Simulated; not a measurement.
Correlation energies from several functionals, in hartree. Species: C4+ [He]; Og [Rn] 5f14 6d10 7s2 7p6; Ag+ [Kr] 4d10; Mt4+ [Rn] 5f14 6d5. Method: non-relativistic Kohn-Sham, exchange-only LDA, spin-polarised, spherical densities, point nucleus; computed with a radial shooting solver on a logarithmic mesh with Libxc functionals. Every spin shell is full or empty, so the densities are truly spherical. Functionals are evaluated on that one density, not self-consistently.

\begin{tabular}{lrrrr}
functional & C4+ & Og & Ag+ & Mt4+ \\ \hline
PW92 & -0.17243 & -12.883 & -4.4080 & -11.598 \\
VWN5 & -0.17335 & -12.931 & -4.4275 & -11.644 \\
Wigner & -0.10703 & -6.4039 & -2.4681 & -5.6415 \\
PBE & -0.046873 & -7.8537 & -2.4526 & -7.0116 \\
LYP & -0.050183 & -6.5797 & -2.3435 & -5.9013 \\
PW91 & -0.056891 & -8.3857 & -2.6496 & -7.4989 \\
AM05 & -0.15029 & -12.232 & -4.1029 & -11.010 \\
OP (B88) & -0.071515 & -6.4961 & -2.2798 & -5.8266 \\
TPSS & -0.047858 & -7.8480 & -2.4543 & -7.0037 \\
revTPSS & -0.050133 & -7.9026 & -2.4837 & -7.0476 \\
SCAN & -0.042841 & -7.9073 & -2.4490 & -7.0546 \\
B95 & -0.063787 & -9.8514 & -2.9776 & -8.8019 \\
\end{tabular}

Run times: 4 timed runs behind this took 0.06 to 0.33 s of wall time each, on one thread (processor not recorded).
